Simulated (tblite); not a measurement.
C₅H₁₁F₂GeN.
Numbering: `[CH3:1][N:2]([GeH3:3])[C:4]1([CH:5]([F:6])[F:7])[CH2:8][CH2:9]1` (hydrogens: H10, H11, H12 on C1; H13, H14, H15 on Ge3; H16 on C5; H17, H18 on C8; H19, H20 on C9)

Computed with GFN2-xTB (tblite), gas phase: L-BFGS steps from a force-field or distance-geometry start until the largest atomic force falls under 0.01 eV/Å.

Step 66: E = -832.8769 eV
```
atom  x, y, z in Å  |  force x, y, z in eV/Å
C1      1.3733    1.3395   -0.4632   -0.007  -0.047   0.009
N2      0.7657    0.2044    0.2200   -0.043  -0.025  -0.007
Ge3     1.7653   -1.0865    1.0059   -0.001   0.032   0.012
C4     -0.6193    0.0211   -0.0467   -0.012   0.022  -0.025
C5     -1.4809    1.2479    0.1969   -0.006  -0.015   0.003
F6     -1.0611    1.9545    1.2722   -0.025  -0.010  -0.021
F7     -1.4406    2.1037   -0.8618    0.015   0.043   0.063
C8     -1.0778   -0.8338   -1.2090    0.034   0.049  -0.011
C9     -1.2770   -1.3033    0.1989    0.017   0.004  -0.011
H10     1.0604    1.3881   -1.5091    0.013  -0.018  -0.008
H11     1.1136    2.2829    0.0243   -0.056  -0.026  -0.031
H12     2.4552    1.2290   -0.4240    0.014   0.012  -0.020
H13     3.1269   -0.4940    1.1381    0.009   0.003   0.025
H14     1.8523   -2.3565    0.1892    0.005  -0.020  -0.006
H15     1.1534   -1.4200    2.3320    0.010  -0.010   0.009
H16    -2.5400    0.9909    0.3554    0.003   0.019   0.012
H17    -0.2979   -1.3044   -1.7891   -0.032  -0.014  -0.016
H18    -1.9365   -0.5165   -1.7816    0.031  -0.003  -0.008
H19    -2.2782   -1.3158    0.6037    0.003   0.018   0.009
H20    -0.6618   -2.1207    0.5447    0.029  -0.014   0.023
```

Step 67: E = -832.8779 eV
```
atom  x, y, z in Å  |  force x, y, z in eV/Å
C1      1.3741    1.3371   -0.4689   -0.024  -0.064   0.025
N2      0.7663    0.2066    0.2213   -0.057  -0.043   0.021
Ge3     1.7630   -1.0853    1.0066    0.018   0.014   0.026
C4     -0.6189    0.0220   -0.0421   -0.021   0.031  -0.062
C5     -1.4815    1.2483    0.2003   -0.014  -0.004   0.008
F6     -1.0658    1.9544    1.2780   -0.022  -0.018  -0.030
F7     -1.4381    2.1059   -0.8574    0.017   0.036   0.068
C8     -1.0755   -0.8296   -1.2078    0.026   0.031  -0.003
C9     -1.2757   -1.3040    0.1988    0.020   0.012  -0.011
H10     1.0580    1.3783   -1.5138    0.026  -0.010  -0.023
H11     1.1124    2.2818    0.0140   -0.044  -0.008  -0.031
H12     2.4560    1.2254   -0.4288    0.006   0.023  -0.028
H13     3.1228   -0.4915    1.1473    0.017   0.003   0.020
H14     1.8536   -2.3534    0.1865    0.008  -0.015  -0.002
H15     1.1494   -1.4238    2.3308    0.005  -0.007   0.003
H16    -2.5415    0.9916    0.3543    0.008   0.014   0.015
H17    -0.2949   -1.3006   -1.7875   -0.042   0.002  -0.015
H18    -1.9339   -0.5106   -1.7800    0.036  -0.010  -0.008
H19    -2.2773   -1.3210    0.6038    0.020   0.026   0.003
H20    -0.6576   -2.1209    0.5416    0.017  -0.012   0.023
```

Step 68: E = -832.8791 eV
```
atom  x, y, z in Å  |  force x, y, z in eV/Å
C1      1.3746    1.3335   -0.4754   -0.038  -0.065   0.034
N2      0.7667    0.2077    0.2213   -0.055  -0.051   0.049
Ge3     1.7606   -1.0835    1.0079    0.035  -0.012   0.039
C4     -0.6186    0.0230   -0.0387   -0.026   0.031  -0.079
C5     -1.4817    1.2486    0.2043   -0.023   0.013   0.010
F6     -1.0708    1.9527    1.2851   -0.014  -0.028  -0.028
F7     -1.4335    2.1099   -0.8504    0.016   0.031   0.062
C8     -1.0734   -0.8248   -1.2070    0.005  -0.004   0.004
C9     -1.2737   -1.3049    0.1982    0.020   0.018  -0.008
H10     1.0576    1.3672   -1.5200    0.038  -0.008  -0.034
H11     1.1077    2.2795    0.0017   -0.025   0.009  -0.031
H12     2.4568    1.2229   -0.4325   -0.010   0.032  -0.031
H13     3.1187   -0.4887    1.1583    0.024   0.002   0.013
H14     1.8544   -2.3502    0.1840    0.014  -0.005   0.007
H15     1.1448   -1.4263    2.3303    0.000  -0.006  -0.003
H16    -2.5428    0.9931    0.3526    0.011   0.006   0.018
H17    -0.2942   -1.2976   -1.7876   -0.042   0.020  -0.013
H18    -1.9315   -0.5036   -1.7784    0.030  -0.015  -0.011
H19    -2.2751   -1.3270    0.6051    0.041   0.034  -0.010
H20    -0.6517   -2.1209    0.5382   -0.001   0.000   0.014
```

Step 69: E = -832.8806 eV
```
atom  x, y, z in Å  |  force x, y, z in eV/Å
C1      1.3750    1.3286   -0.4827   -0.044  -0.045   0.033
N2      0.7669    0.2071    0.2196   -0.035  -0.044   0.063
Ge3     1.7586   -1.0817    1.0107    0.044  -0.036   0.043
C4     -0.6183    0.0242   -0.0375   -0.027   0.017  -0.067
C5     -1.4816    1.2489    0.2089   -0.025   0.030   0.004
F6     -1.0754    1.9494    1.2936   -0.002  -0.041  -0.012
F7     -1.4275    2.1160   -0.8404    0.010   0.030   0.041
C8     -1.0728   -0.8196   -1.2073   -0.022  -0.044   0.010
C9     -1.2705   -1.3059    0.1969    0.016   0.018  -0.001
H10     1.0611    1.3553   -1.5288    0.044  -0.016  -0.032
H11     1.0994    2.2757   -0.0131   -0.001   0.020  -0.032
H12     2.4579    1.2222   -0.4348   -0.031   0.036  -0.028
H13     3.1147   -0.4856    1.1732    0.027   0.002   0.002
H14     1.8557   -2.3470    0.1827    0.022   0.006   0.022
H15     1.1382   -1.4270    2.3306   -0.004  -0.007  -0.009
H16    -2.5440    0.9951    0.3511    0.013  -0.006   0.020
H17    -0.2977   -1.2949   -1.7910   -0.026   0.035  -0.012
H18    -1.9309   -0.4958   -1.7762    0.009  -0.018  -0.018
H19    -2.2705   -1.3338    0.6085    0.056   0.044  -0.027
H20    -0.6434   -2.1207    0.5330   -0.023   0.017   0.000
```

Q: Estimate the geometry and energy of step 70. (The exact step hangs on the optimiser's Hessian estimate; all steps are aligned on step 69, rigid shifts and turns removed.)

A: E = -832.8822 eV, largest force 0.081 eV/Å
```
atom  x, y, z in Å  |  force x, y, z in eV/Å
C1      1.3751    1.3235   -0.4895   -0.035  -0.012   0.019
N2      0.7674    0.2045    0.2161   -0.008  -0.022   0.054
Ge3     1.7578   -1.0805    1.0152    0.037  -0.039   0.035
C4     -0.6179    0.0251   -0.0394   -0.021  -0.001  -0.029
C5     -1.4812    1.2492    0.2134   -0.018   0.035  -0.008
F6     -1.0780    1.9448    1.3019    0.013  -0.052   0.014
F7     -1.4217    2.1232   -0.8294    0.001   0.032   0.012
C8     -1.0750   -0.8156   -1.2088   -0.043  -0.068   0.008
C9     -1.2666   -1.3068    0.1948    0.006   0.013   0.006
H10     1.0693    1.3452   -1.5389    0.039  -0.033  -0.012
H11     1.0893    2.2716   -0.0277    0.017   0.023  -0.033
H12     2.4588    1.2245   -0.4349   -0.045   0.032  -0.017
H13     3.1118   -0.4828    1.1898    0.024   0.001  -0.009
H14     1.8581   -2.3445    0.1839    0.031   0.014   0.037
H15     1.1299   -1.4253    2.3318   -0.006  -0.011  -0.011
H16    -2.5445    0.9973    0.3509    0.013  -0.020   0.018
H17    -0.3061   -1.2929   -1.7981    0.001   0.042  -0.012
H18    -1.9340   -0.4893   -1.7737   -0.020  -0.016  -0.024
H19    -2.2633   -1.3400    0.6138    0.050   0.051  -0.039
H20    -0.6344   -2.1205    0.5258   -0.035   0.030  -0.010
```

The energy changes by -0.0016 eV. The first-order estimate −F·Δx gives -0.0022 eV and the mean of the old and new forces, exact on a quadratic surface, -0.0016 eV. The step makes an angle of 77° with the force vector and moves no atom by more than 0.018 Å.

What follows is the cost of the whole relaxation. Time: 5.4 s wall. Hardware: an Intel Xeon at 2.50 GHz with one thread, on a shared host.
